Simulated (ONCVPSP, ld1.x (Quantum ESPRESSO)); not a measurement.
**Pseudopotentials across the periodic table**

Generated with ld1.x 7.5 (TM, RRKJ, ultrasoft, PAW), atompaw 4.2 or ONCVPSP 4.0.1. The cutoff is in Ry: for ld1.x and atompaw files where the sum of valence levels is converged to 10 mRy in a Bessel basis, for ONCV files where the hardest occupied wave has 1 mHa per electron of residual kinetic energy. The error is the largest all-electron minus pseudo excitation energy over each file’s own test configurations (ionisations up to +4, promotions, holes and added fractions of an electron), all of which were solved. The labels leave out finer settings (local radius, basis sizes, second energies), which also bear on the numbers. Spin-polarised tests are not counted. The rows are a selection from randomly drawn settings: files with unsolved tests, undetermined cutoffs or missed reference levels are left out.

A true bound ghost makes a file unfit for plane-wave use even where its test errors are small: the radial tests pick states by their node count and pass the ghost by.

| element | potential | cutoff (Ry) | largest error (meV) | bound ghosts |
| --- | --- | --- | --- | --- |
| He | ONCV, PBEsol, scalar-relativistic, rc 0.65/0.70 (sp), local smoothed, core correction no, reference 1s1, qcut 10.7/11.6, projectors 2/2 | 128 | +16 | none |
| Li | ONCV, revPBE, non-relativistic, rc 1.10/0.95/1.10 (spd), local smoothed, core correction no, reference 1s2 2s1, qcut 8.5/9.1/7.6, projectors 2/1/2 | 67 | +1075 | none |
| Ar | ONCV, PBE, scalar-relativistic, rc 1.25/1.25/1.00 (spd), local smoothed, core correction yes, reference 3s2 3p5.75, qcut 5.9/8/9.2, projectors 3/3/1 | 37 | +3.4 | p |
| Ni | ONCV, LDA (Perdew-Wang 92), scalar-relativistic, rc 1.25/1.00/1.25 (spd), local smoothed, core correction yes, reference 3s2 3p6 3d8, qcut 7.3/15.8/14.2, projectors 1/3/2 | 142 | +2245 | none |
| Ge | ultrasoft, LDA (PZ), fully relativistic, rc 1.55/1.70 (sp), local smoothed, core correction yes, reference 4s1.75 4p2.25 | 15 | -45 | none |
| Zr | ONCV, PBE, scalar-relativistic, rc 2.20/2.10/2.30 (spd), local smoothed, core correction yes, reference 4s2 4p6 4d2.5 5s1.5, qcut 6.4/8.2/6.1, projectors 2/1/2 | 25 | -4.0 | none |
| Ag | ONCV, LDA (Perdew-Zunger), scalar-relativistic, rc 1.20/1.20/1.20 (spd), local d, core correction no, reference 4s2 4p6 4d8, qcut 8.8/12.5/9.1, projectors 2/2/0 | 101 | +11 | none |
| Po | ONCV, LDA (Perdew-Wang 92), scalar-relativistic, rc 1.90/1.65/1.25 (spd), local smoothed, core correction yes, reference 5p6 5d10 6s2 6p4, qcut 3.2/8.1/9.2, projectors 2/2/1 | 55 | -51 | s |

Task: Fill in the row for Cd: ONCV, BLYP, scalar-relativistic, rc 1.35/1.15/1.70 (spd), local smoothed, core correction yes, reference 4s2 4p6 4d10 5s2, qcut 9.7/9.8/9.7, projectors 2/2/2.

Result: cutoff 79 Ry, largest error -9.5 meV, bound ghosts: none.

Task: Fill in the row for Ga: ONCV, BLYP, scalar-relativistic, rc 0.90/1.15/1.35 (spd), local smoothed, core correction yes, reference 3s2 3p6 3d10 4s1.75 4p1.25, qcut 15/9.6/14.2, projectors 2/2/2.

Result: cutoff 156 Ry, largest error +96 meV, bound ghosts: none.

Timing: 10 timed runs behind this took 1.6 to 6.5 s of wall time each (median 3.7 s), on one thread (processor not recorded).
